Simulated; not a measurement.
Reactions of C4H3F5O2, SMILES `COC(=O)C(F)(F)C(F)(F)F`.

Isolated molecules relaxed with PBE0-D4/def2-TZVP; ΔE leaves out vibrations. CCSD(T)/CBS adds triple-zeta CCSD(T) − MP2 to the extrapolated MP2 energy (def2 sets, frozen cores). This one scheme is used for every species, atoms too. Open shells (•) are unrestricted, without spin–orbit coupling. Spin–orbit coupling would lower the free atoms: a little for C, F, O. Each species was taken in one conformer, which may not be the lowest.

(1) Order these by ΔE at CCSD(T)/CBS, lowest first. (Estimate.)
A. `COC(=O)C(F)(F)C(F)(F)F` → 4 C• + 5 F• + 3 H• + 2 O•
B. `COC(=O)C(F)(F)C(F)(F)F` + `C#CO` → `C#COC(=O)OC` + `FC(F)C(F)(F)F`
C. `COC(=O)C(F)(F)C(F)(F)F` + `CCCO` → `CCCOC(=O)OC` + `FC(F)C(F)(F)F`
D. `COC(=O)C(F)(F)C(F)(F)F` → `COC(=O)C(F)(F)F` + `F[C]F`
E. `COC(=O)C(F)(F)C(F)(F)F` + H–F → `COC(=O)C(F)(F)F` + `FC(F)F`
F. `COC(=O)C(F)(F)C(F)(F)F` → `CO[C]=O`• + `F[C](F)C(F)(F)F`•

Largest T1 diagnostic: 0.020, for `CO[C]=O`•.

Answers

(1) C (-0.60 eV), B (-0.18 eV), E (-0.09 eV), D (+2.44 eV), F (+4.00 eV), A (+62.09 eV).

Wall times of runs on species here: PBE0-D4/def2-TZVP vibrational analysis (11 runs), 1.2 s to 3.4 min each. They ran on 2 to 4 threads of various AMD EPYC, Arm Neoverse and Intel Xeon processors (where recorded), plus one NVIDIA H100 GPU for 3 of the runs. Some shared hosts and GPUs; development build.
